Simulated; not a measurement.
Basis sets compared for cis-Ni(OH)2(en)2 (C4H18N4NiO2). The state is a triplet with charge 0. Geometry PBE-D4/def2-SVP. The program on 2 threads of AMD EPYC 7R13 on a shared host and a share (18 GiB) of an NVIDIA H100 80GB HBM3; times are rough, and most runs start from earlier orbitals.

Cartesian coordinates in Å:
```
C 0.584 2.633 -0.610
C 1.045 1.896 -1.872
C -1.830 -1.568 1.545
C -1.732 -2.152 0.131
N -0.420 1.833 0.116
N 1.543 0.585 -1.482
N -0.535 -1.008 1.902
N -1.271 -1.123 -0.820
Ni 0.404 -0.170 0.169
O 2.004 0.711 1.041
O 1.167 -2.041 0.280
H 2.478 0.009 1.526
H 2.131 -1.941 0.395
H -1.367 1.983 -0.256
H -0.434 2.104 1.106
H 0.229 3.656 -0.873
H 1.453 2.717 0.073
H 0.191 1.783 -2.581
H 1.799 2.539 -2.391
H 2.220 0.656 -0.658
H 1.902 0.020 -2.258
H 0.256 -1.695 1.689
H -0.490 -0.614 2.846
H -2.187 -2.379 2.228
H -2.611 -0.771 1.574
H -0.942 -2.930 0.137
H -2.701 -2.619 -0.158
H -2.051 -0.547 -1.164
H -0.837 -1.569 -1.636
```

Single mean-field runs in def2-TZVP are fitted with def2-universal-jkfit. Another isomer (triplet) lies 0.10 eV lower at PBE0-D4/def2-TZVP; other spin states weren't run for this one.

Binding counts from free atoms (C triplet, N quartet, Ni triplet, O triplet, H doublet) in the same basis, without a counterpoise term.

| level | functions | energy (Eh) | HOMO (eV) | LUMO (eV) | binding per atom (eV) | wall time |
| --- | --- | --- | --- | --- | --- | --- |
| PBE-D4/def2-SVP | 261 | -2039.6499 | -2.39 | -0.63 | 3.93 | 3.6 s |
| PBE0-D4/def2-SVP | 261 | -2039.7023 | -4.59 | 0.80 | 3.83 | 4.6 s |

(1) Estimate the rows for PBE-D4/def2-TZVP (with forces), PBE0-D4/def2-TZVP.

Results:

(1) 
```tsv
level	functions	energy (Eh)	HOMO (eV)	LUMO (eV)	binding per atom (eV)	wall time
PBE-D4/def2-TZVP (with forces)	463	-2040.4773	-2.94	-1.26	3.86	3.8 s
PBE0-D4/def2-TZVP	463	-2040.5089	-5.04	0.23	3.77	4.2 s
```
